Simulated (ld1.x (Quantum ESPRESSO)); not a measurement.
**Cr (Z = 24) PAW: all-electron and pseudo phase curves**

Cr (Z = 24), PAW, made with ld1.x (Quantum ESPRESSO) 7.5 (LDA (PZ), scalar-relativistic). Core [Ar], reference 3d5 4s1 4p0. Waves: 4s (bound): rcut 2.15, rcutus 2.90 bohr; 4s channel at 2.2 Ry: rcut 2.15, rcutus 2.90 bohr; 4p (bound, empty): rcut 3.10, rcutus 4.20 bohr; 4p channel at 0.45 Ry: rcut 3.10, rcutus 4.20 bohr; 3d (bound): rcut 1.15, rcutus 1.55 bohr; 3d channel at 2.5 Ry: rcut 1.15, rcutus 1.55 bohr. Local part: all-electron potential smoothed inside 1.15 bohr (lloc = -1). Core correction: a·sin(br)/r model core inside 1.45 bohr. Augmentation charge: BG, radius 1.15 bohr.

The phase is arctan(r·u′/u) with u = r·R(r), unwrapped; energies in Ry, scanned from -2 to 5 Ry. A pole is an energy at which the radial function vanishes at the test radius. The pseudo phase is shifted by a multiple of π to meet the all-electron one at the reference energy, and phase errors are pseudo minus all-electron; the curves can meet again beyond the range given. Levels narrower than the energy grid can be missing from the lists of poles. Where the grid stepped over a known ghost or core level, its pole and its step of π were put in at the level’s energy.

```
channel  radius (bohr)  reference energy (Ry)  poles, all-electron      poles, pseudo  unbroken range about the reference energy with phases within 0.05 rad  phase error 1 Ry above the reference energy (rad)
      s           4.55                  -0.31          -0.09, 2.12        -0.09, 2.12                                                              below 3.7                                             +0.002
      p           4.55                  -0.08           0.36, 2.65  -1.59, 0.36, 2.58                                                            -1.6 to 1.3                                             -0.001
      d           4.55                  -0.23    -0.21, 1.20, 3.60  -0.21, 1.20, 3.60                                                        the whole range                                             -0.000
```

Note: ghost state, extra bound levels that the all-electron valence spectrum of the same l lacks: p at -21.6 eV (s not tested). A true bound ghost makes a file unfit for plane-wave use. Its overlap operator is not positive definite in a basis up to 400 Ry (lowest eigenvalue s -0.08), so the file is unfit for use: the generalised eigenproblem breaks down once the basis is large enough, and its test numbers describe a broken file.

Phases in the p channel:

```
E (Ry)  all-electron  pseudo
 -2.00         1.408   4.548
 -1.76         1.396   4.535
 -1.52         1.381   1.387
 -1.28         1.360   1.361
 -1.04         1.332   1.332
 -0.80         1.287   1.287
 -0.56         1.203   1.204
 -0.32         0.974   0.974
 -0.08        -0.362  -0.362
  0.16        -1.388  -1.388
  0.40        -1.593  -1.593
  0.64        -1.707  -1.707
  0.88        -1.835  -1.836
  1.12        -2.115  -2.124
  1.36        -3.305  -3.376
  1.60        -4.286  -4.313
  1.84        -4.512  -4.527
  2.08        -4.606  -4.617
  2.32        -4.661  -4.671
  2.56        -4.700  -4.710
  2.80        -4.733  -4.744
  3.04        -4.765  -4.776
  3.28        -4.801  -4.812
  3.52        -4.849  -4.859
  3.76        -4.928  -4.932
  4.00        -5.113  -5.076
  4.24        -5.971  -5.515
  4.48        -7.335  -6.859
  4.72        -7.612  -7.446
  4.96        -7.708  -7.616
```

The run behind this needed 1.9 s of wall time on one thread (processor not recorded).
